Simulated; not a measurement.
## Nudged elastic band run: CH10GeSi

input.yaml

```yaml
crystal:
  periodic: [false, false, false]
  atoms:
    - { symbol: Ge, position_ang: [-0.469939, 1.428089, 0.037999] }
    - { symbol: H, position_ang: [-1.03158, 1.778851, 1.433533] }
    - { symbol: H, position_ang: [1.000116, 1.897839, -0.032933] }
    - { symbol: C, position_ang: [-1.536446, 2.297242, -1.370283] }
    - { symbol: H, position_ang: [-2.583817, 1.963158, -1.317869] }
    - { symbol: H, position_ang: [-1.511637, 3.391021, -1.249584] }
    - { symbol: H, position_ang: [-1.137107, 2.043693, -2.363689] }
    - { symbol: H, position_ang: [-0.502968, -0.10737, -0.131763] }
    - { symbol: Si, position_ang: [2.206475, -3.778404, 1.72024] }
    - { symbol: H, position_ang: [1.016989, -4.539354, 1.241949] }
    - { symbol: H, position_ang: [3.005658, -3.317725, 0.549406] }
    - { symbol: H, position_ang: [3.04756, -4.661608, 2.578327] }
    - { symbol: H, position_ang: [1.757093, -2.598333, 2.512567] }
basis:
  gaussian: { orbitals: def2-SVP }
hamiltonian:
  xc: b3lyp
neb:
  order_check: false
  images: 5
  f_tol: 0.05
  max_iterations: 60
  final_atoms:
    - { symbol: Ge, position_ang: [0.69517293, -0.24089845, -1.46534101] }
    - { symbol: H, position_ang: [-1.92220456, 0.16558567, 5.28242758] }
    - { symbol: H, position_ang: [1.87931057, 0.47515206, -2.16010104] }
    - { symbol: C, position_ang: [-0.45528338, 1.10421389, -0.58645779] }
    - { symbol: H, position_ang: [-1.3133306, 0.61761522, -0.0991896] }
    - { symbol: H, position_ang: [0.11404342, 1.6582905, 0.17469345] }
    - { symbol: H, position_ang: [-0.83384026, 1.81962581, -1.33198963] }
    - { symbol: H, position_ang: [-0.11634062, -0.9655719, -2.56728595] }
    - { symbol: Si, position_ang: [1.5395016, -1.85737045, 0.09838456] }
    - { symbol: H, position_ang: [0.40970577, -2.57964735, 0.75780855] }
    - { symbol: H, position_ang: [2.40456561, -2.86060837, -0.59091124] }
    - { symbol: H, position_ang: [2.34733106, -1.18514085, 1.16056665] }
    - { symbol: H, position_ang: [-1.48823452, -0.35414677, 4.93529546] }
  initial_path:
    images:
      - { positions_ang: [[-0.469939, 1.428089, 0.037999], [-1.03158, 1.778851, 1.433533], [1.000116, 1.897839, -0.032933], [-1.536446, 2.297242, -1.370283], [-2.583817, 1.963158, -1.317869], [-1.511637, 3.391021, -1.249584], [-1.137107, 2.043693, -2.363689], [-0.502968, -0.10737, -0.131763], [2.206475, -3.778404, 1.72024], [1.016989, -4.539354, 1.241949], [3.005658, -3.317725, 0.549406], [3.04756, -4.661608, 2.578327], [1.757093, -2.598333, 2.512567]] }
      - { positions_ang: [[-0.31303145, 0.95003026, 0.02279042], [-0.68763434, 1.19880218, 1.58630372], [1.15425173, 1.25807957, -0.19635631], [-1.3305436, 2.05799058, -1.14623962], [-2.37981886, 1.7496018, -1.19086349], [-1.30737208, 3.05479116, -0.81037637], [-0.89382625, 2.00692754, -2.11496263], [-0.57925694, -0.49861741, -0.25254427], [1.92372758, -3.20482664, 1.43494574], [0.85697298, -4.11328026, 1.08472418], [2.85755052, -2.9537628, 0.38444736], [2.6106601, -3.71950909, 2.47115372], [1.34871761, -1.98912789, 2.33487757]] }
      - { positions_ang: [[-0.1561239, 0.47197152, 0.00758184], [-0.34368867, 0.61875336, 1.73907443], [1.30838746, 0.61832014, -0.35977963], [-1.12464121, 1.81873917, -0.92219624], [-2.17582072, 1.5360456, -1.06385799], [-1.10310715, 2.71856132, -0.37116873], [-0.65054551, 1.97016207, -1.86623626], [-0.65554588, -0.88986482, -0.37332554], [1.64098016, -2.63124927, 1.14965148], [0.69695696, -3.68720652, 0.92749935], [2.70944305, -2.58980061, 0.21948871], [2.1737602, -2.77741018, 2.36398043], [0.94034222, -1.37992279, 2.15718814]] }
      - { positions_ang: [[0.00078365, -0.00608722, -0.00762673], [0.00025699, 0.03870454, 1.89184515], [1.46252319, -0.0214393, -0.52320294], [-0.91873881, 1.57948775, -0.69815286], [-1.97182258, 1.32248941, -0.93685248], [-0.89884223, 2.38233148, 0.0680389], [-0.40726476, 1.93339661, -1.61750989], [-0.73183483, -1.28111223, -0.49410682], [1.35823274, -2.05767191, 0.86435722], [0.53694094, -3.26113277, 0.77027453], [2.56133557, -2.22583841, 0.05453007], [1.7368603, -1.83531127, 2.25680715], [0.53196683, -0.77071768, 1.97949871]] }
      - { positions_ang: [[0.23224674, -0.08435763, -0.49353149], [-0.64056353, 0.08099825, 3.02203929], [1.60145232, 0.14409116, -1.06883564], [-0.76425367, 1.42106313, -0.66092117], [-1.75232526, 1.08753134, -0.65763152], [-0.56121368, 2.14098448, 0.10359042], [-0.54945659, 1.89547301, -1.52233647], [-0.52667009, -1.17593212, -1.18516653], [1.4186557, -1.99090476, 0.609033], [0.49452922, -3.03397097, 0.7661192], [2.50907892, -2.4374284, -0.16061703], [1.94035055, -1.6185878, 1.89139365], [-0.14143362, -0.63186071, 2.96476429]] }
      - { positions_ang: [[0.46370984, -0.16262804, -0.97943625], [-1.28138405, 0.12329196, 4.15223343], [1.74038144, 0.30962161, -1.61446834], [-0.60976852, 1.26263851, -0.62368948], [-1.53282793, 0.85257328, -0.37841056], [-0.22358513, 1.89963749, 0.13914193], [-0.69164843, 1.85754941, -1.42716305], [-0.32150536, -1.07075201, -1.87622624], [1.47907865, -1.9241376, 0.35370878], [0.45211749, -2.80680916, 0.76196387], [2.45682226, -2.64901838, -0.37576414], [2.14384081, -1.40186433, 1.52598015], [-0.81483407, -0.49300374, 3.95002987]] }
      - { positions_ang: [[0.69517293, -0.24089845, -1.46534101], [-1.92220456, 0.16558567, 5.28242758], [1.87931057, 0.47515206, -2.16010104], [-0.45528338, 1.10421389, -0.58645779], [-1.3133306, 0.61761522, -0.0991896], [0.11404342, 1.6582905, 0.17469345], [-0.83384026, 1.81962581, -1.33198963], [-0.11634062, -0.9655719, -2.56728595], [1.5395016, -1.85737045, 0.09838456], [0.40970577, -2.57964735, 0.75780855], [2.40456561, -2.86060837, -0.59091124], [2.34733106, -1.18514085, 1.16056665], [-1.48823452, -0.35414677, 4.93529546]] }
```

Launched with:

```bash
$ dft run input.yaml --threads 4 --pin off --max-ram 5120MiB --backend cpu --events-out ev --progress --plain --runs-dir out
```

Output, in part (warnings, iteration lines, the closing report on the highest movable image, with atoms numbered from 0):

```
NEB end point (image 0): max|allowed force component| = 1.477e-2 eV/Å (the criterion of neb.relax_end_points is 1.000e-2)
NEB end point (image 6): max|allowed force component| = 4.816e-3 eV/Å (the criterion of neb.relax_end_points is 1.000e-2)
NEB iter   1: max|band force component| = 3.703e0 eV/Å  barrier→ = 5.6310 eV  barrier← = 5.4189 eV  Δτ_max = 0.2000 Å  (182 SCF iters)
NEB iter   2: max|band force component| = 1.882e0 eV/Å  barrier→ = 4.5332 eV  barrier← = 4.3210 eV  Δτ_max = 0.1962 Å  (137 SCF iters)
NEB iter   3: max|band force component| = 2.308e0 eV/Å  barrier→ = 3.5838 eV  barrier← = 3.3716 eV  Δτ_max = 0.2000 Å  (123 SCF iters)
NEB iter   4: max|band force component| = 2.048e0 eV/Å  barrier→ = 3.0779 eV  barrier← = 2.8658 eV  Δτ_max = 0.1908 Å  (120 SCF iters)
NEB iter   5: max|band force component| = 1.360e0 eV/Å  barrier→ = 2.5552 eV  barrier← = 2.3431 eV  Δτ_max = 0.1830 Å  (118 SCF iters)
NEB iter   6: max|band force component| = 9.522e-1 eV/Å  barrier→ = 2.1705 eV  barrier← = 1.9584 eV  Δτ_max = 0.2000 Å  (115 SCF iters)
NEB iter   7: max|band force component| = 1.347e0 eV/Å  barrier→ = 1.9747 eV  barrier← = 1.7626 eV  Δτ_max = 0.1000 Å  (115 SCF iters)
NEB iter   8: max|band force component| = 5.775e-1 eV/Å  barrier→ = 1.8356 eV  barrier← = 1.6235 eV  CI = image 3  Δτ_max = 0.2000 Å  (112 SCF iters)
NEB iter   9: max|band force component| = 7.391e-1 eV/Å  barrier→ = 1.7017 eV  barrier← = 1.4895 eV  CI = image 3  Δτ_max = 0.1996 Å  (114 SCF iters)
NEB iter  10: max|band force component| = 7.613e-1 eV/Å  barrier→ = 1.5995 eV  barrier← = 1.3873 eV  CI = image 3  Δτ_max = 0.1997 Å  (117 SCF iters)
NEB iter  11: max|band force component| = 1.123e0 eV/Å  barrier→ = 1.4013 eV  barrier← = 1.1892 eV  CI = image 3  Δτ_max = 0.2000 Å  (113 SCF iters)
NEB iter  12: max|band force component| = 1.396e0 eV/Å  barrier→ = 1.3330 eV  barrier← = 1.1209 eV  CI = image 3  Δτ_max = 0.2000 Å  (114 SCF iters)
NEB iter  13: max|band force component| = 1.726e0 eV/Å  barrier→ = 1.3328 eV  barrier← = 1.1207 eV  CI = image 3  Δτ_max = 0.2000 Å  (113 SCF iters)
NEB iter  14: max|band force component| = 3.102e0 eV/Å  barrier→ = 2.1469 eV  barrier← = 1.9348 eV  CI = image 3  Δτ_max = 0.1987 Å  (117 SCF iters)
NEB iter  15: max|band force component| = 3.076e0 eV/Å  barrier→ = 2.2600 eV  barrier← = 2.0478 eV  CI = image 3  Δτ_max = 0.1981 Å  (112 SCF iters)
NEB iter  16: max|band force component| = 3.035e0 eV/Å  barrier→ = 2.1187 eV  barrier← = 1.9066 eV  CI = image 3  Δτ_max = 0.1989 Å  (113 SCF iters)
NEB iter  17: max|band force component| = 2.975e0 eV/Å  barrier→ = 2.1368 eV  barrier← = 1.9247 eV  CI = image 3  Δτ_max = 0.2000 Å  (109 SCF iters)
NEB iter  18: max|band force component| = 2.771e0 eV/Å  barrier→ = 2.2492 eV  barrier← = 2.0371 eV  CI = image 3  Δτ_max = 0.2000 Å  (113 SCF iters)
NEB iter  19: max|band force component| = 2.568e0 eV/Å  barrier→ = 2.8091 eV  barrier← = 2.5970 eV  CI = image 3  Δτ_max = 0.1990 Å  (115 SCF iters)
NEB iter  20: max|band force component| = 2.763e0 eV/Å  barrier→ = 3.3596 eV  barrier← = 3.1475 eV  CI = image 3  Δτ_max = 0.2000 Å  (120 SCF iters)
NEB iter  21: max|band force component| = 3.636e0 eV/Å  barrier→ = 4.4407 eV  barrier← = 4.2286 eV  CI = image 3  Δτ_max = 0.2000 Å  (119 SCF iters)
NEB iter  22: max|band force component| = 2.844e0 eV/Å  barrier→ = 4.3906 eV  barrier← = 4.1784 eV  CI = image 3  Δτ_max = 0.1975 Å  (120 SCF iters)
NEB iter  23: max|band force component| = 1.796e0 eV/Å  barrier→ = 3.9356 eV  barrier← = 3.7235 eV  CI = image 3  Δτ_max = 0.1738 Å  (115 SCF iters)
NEB iter  24: max|band force component| = 6.570e-1 eV/Å  barrier→ = 3.7515 eV  barrier← = 3.5394 eV  CI = image 3  Δτ_max = 0.1238 Å  (115 SCF iters)
NEB iter  25: max|band force component| = 5.883e-1 eV/Å  barrier→ = 3.7215 eV  barrier← = 3.5093 eV  CI = image 3  Δτ_max = 0.0620 Å  (117 SCF iters)
NEB iter  26: max|band force component| = 4.780e-1 eV/Å  barrier→ = 3.6819 eV  barrier← = 3.4698 eV  CI = image 3  Δτ_max = 0.0622 Å  (112 SCF iters)
NEB iter  27: max|band force component| = 3.982e-1 eV/Å  barrier→ = 3.6683 eV  barrier← = 3.4562 eV  CI = image 3  Δτ_max = 0.0623 Å  (113 SCF iters)
NEB iter  28: max|band force component| = 1.845e-1 eV/Å  barrier→ = 3.6732 eV  barrier← = 3.4610 eV  CI = image 3  Δτ_max = 0.0615 Å  (116 SCF iters)
NEB iter  29: max|band force component| = 1.546e-1 eV/Å  barrier→ = 3.6620 eV  barrier← = 3.4499 eV  CI = image 3  Δτ_max = 0.0622 Å  (109 SCF iters)
NEB iter  30: max|band force component| = 1.475e-1 eV/Å  barrier→ = 3.6502 eV  barrier← = 3.4380 eV  CI = image 3  Δτ_max = 0.0621 Å  (114 SCF iters)
NEB iter  31: max|band force component| = 1.482e-1 eV/Å  barrier→ = 3.6395 eV  barrier← = 3.4273 eV  CI = image 3  Δτ_max = 0.0624 Å  (113 SCF iters)
NEB iter  32: max|band force component| = 1.351e-1 eV/Å  barrier→ = 3.6302 eV  barrier← = 3.4181 eV  CI = image 3  Δτ_max = 0.1248 Å  (113 SCF iters)
NEB iter  33: max|band force component| = 1.389e-1 eV/Å  barrier→ = 3.6152 eV  barrier← = 3.4030 eV  CI = image 3  Δτ_max = 0.1244 Å  (112 SCF iters)
NEB iter  34: max|band force component| = 1.413e-1 eV/Å  barrier→ = 3.6084 eV  barrier← = 3.3963 eV  CI = image 3  Δτ_max = 0.0663 Å  (111 SCF iters)
NEB iter  35: max|band force component| = 1.919e-1 eV/Å  barrier→ = 3.6034 eV  barrier← = 3.3913 eV  CI = image 3  Δτ_max = 0.0331 Å  (114 SCF iters)
NEB iter  36: max|band force component| = 1.035e-1 eV/Å  barrier→ = 3.6053 eV  barrier← = 3.3932 eV  CI = image 3  Δτ_max = 0.0663 Å  (108 SCF iters)
NEB iter  37: max|band force component| = 7.871e-2 eV/Å  barrier→ = 3.6046 eV  barrier← = 3.3924 eV  CI = image 3  Δτ_max = 0.0663 Å  (113 SCF iters)
NEB iter  38: max|band force component| = 5.810e-2 eV/Å  barrier→ = 3.6038 eV  barrier← = 3.3917 eV  CI = image 3  Δτ_max = 0.0663 Å  (111 SCF iters)
NEB iter  39: max|band force component| = 5.489e-2 eV/Å  barrier→ = 3.6032 eV  barrier← = 3.3911 eV  CI = image 3  Δτ_max = 0.0663 Å  (106 SCF iters)
NEB iter  40: max|band force component| = 8.015e-2 eV/Å  barrier→ = 3.6029 eV  barrier← = 3.3907 eV  CI = image 3  Δτ_max = 0.0331 Å  (105 SCF iters)
NEB iter  41: max|band force component| = 8.801e-2 eV/Å  barrier→ = 3.6026 eV  barrier← = 3.3905 eV  CI = image 3  Δτ_max = 0.0165 Å  (105 SCF iters)
NEB iter  42: max|band force component| = 8.220e-2 eV/Å  barrier→ = 3.6024 eV  barrier← = 3.3902 eV  CI = image 3  Δτ_max = 0.0166 Å  (105 SCF iters)
NEB iter  43: max|band force component| = 6.714e-2 eV/Å  barrier→ = 3.6021 eV  barrier← = 3.3900 eV  CI = image 3  Δτ_max = 0.0166 Å  (106 SCF iters)
NEB iter  44: max|band force component| = 3.540e-2 eV/Å  barrier→ = 3.6020 eV  barrier← = 3.3898 eV  CI = image 3  Δτ_max = 0.0000 Å  (219 SCF iters)
Total energy: -65583.43885340 eV, -2410.1469238108 hartree
Atom 0 at     0.152073    -0.115486    -0.467863 Å, force    -0.006048     0.002618     0.003361 eV/Å
Atom 1 at     1.396033     0.891055     0.513073 Å, force     0.006928    -0.003682    -0.003554 eV/Å
Atom 2 at     1.138338    -0.167700    -1.646063 Å, force     0.001234     0.000625     0.000316 eV/Å
Atom 3 at    -1.089351     1.399976    -0.277453 Å, force    -0.016881     0.000516    -0.011096 eV/Å
Atom 4 at    -1.933862     1.243523    -0.969395 Å, force     0.003444    -0.003004     0.002040 eV/Å
Atom 5 at    -1.485874     1.425366     0.749185 Å, force     0.010523    -0.001736     0.003071 eV/Å
Atom 6 at    -0.587399     2.353028    -0.493871 Å, force     0.003083    -0.000259     0.005155 eV/Å
Atom 7 at    -0.814827    -1.366636    -0.565169 Å, force     0.006105    -0.000848     0.001429 eV/Å
Atom 8 at     1.247493    -2.068847     1.311373 Å, force    -0.002759    -0.005442    -0.008260 eV/Å
Atom 9 at     1.404964    -3.147154     0.285503 Å, force     0.000343    -0.000903     0.002513 eV/Å
Atom 10 at     2.461824    -2.067281     2.194682 Å, force    -0.001345     0.001745     0.000920 eV/Å
Atom 11 at     0.053315    -2.398810     2.151996 Å, force    -0.001670     0.001077     0.000066 eV/Å
Atom 12 at     1.317670    -0.183935     0.821903 Å, force    -0.002957     0.009293     0.004040 eV/Å
Dipole moment:    -0.213261     0.269527    -0.174652 e Å
```

It converged. Neighbouring images differ by up to 3.6 eV, so the band resolves the path poorly. A vibrational analysis at the climbing image gives one clearly imaginary mode, 1809i cm⁻¹: a first-order saddle point. The orbitals stay closed-shell, which can raise the energy where a bond breaks towards radicals; this wasn't checked here.

Final band (atoms are numbered from 1 in the order of the input):

```json
{"image": "0", "path coordinate (Å)": "0.00", "energy (eV)": "0.00", "Ge1–H2 (Å)": "1.54", "Si9–H13 (Å)": "1.49", "Ge1–Si9 (Å)": "6.09"}
{"image": "1", "path coordinate (Å)": "3.71", "energy (eV)": "0.01", "Ge1–H2 (Å)": "1.54", "Si9–H13 (Å)": "1.49", "Ge1–Si9 (Å)": "4.88"}
{"image": "2", "path coordinate (Å)": "7.41", "energy (eV)": "0.05", "Ge1–H2 (Å)": "1.55", "Si9–H13 (Å)": "1.49", "Ge1–Si9 (Å)": "4.57"}
{"image": "3", "path coordinate (Å)": "11.12", "energy (eV)": "3.60", "Ge1–H2 (Å)": "1.88", "Si9–H13 (Å)": "1.95", "Ge1–Si9 (Å)": "2.86"}
{"image": "4", "path coordinate (Å)": "14.98", "energy (eV)": "0.25", "Ge1–H2 (Å)": "3.47", "Si9–H13 (Å)": "3.50", "Ge1–Si9 (Å)": "2.41"}
{"image": "5", "path coordinate (Å)": "18.83", "energy (eV)": "0.21", "Ge1–H2 (Å)": "5.07", "Si9–H13 (Å)": "4.08", "Ge1–Si9 (Å)": "2.40"}
{"image": "6", "path coordinate (Å)": "22.68", "energy (eV)": "0.21", "Ge1–H2 (Å)": "7.25", "Si9–H13 (Å)": "5.90", "Ge1–Si9 (Å)": "2.40"}
```

Time of the run: 2.3 min on 4 threads of AMD EPYC 9R45 96-Core Processor (Zen 5), with other jobs on the host, peak memory 0.3 GiB.
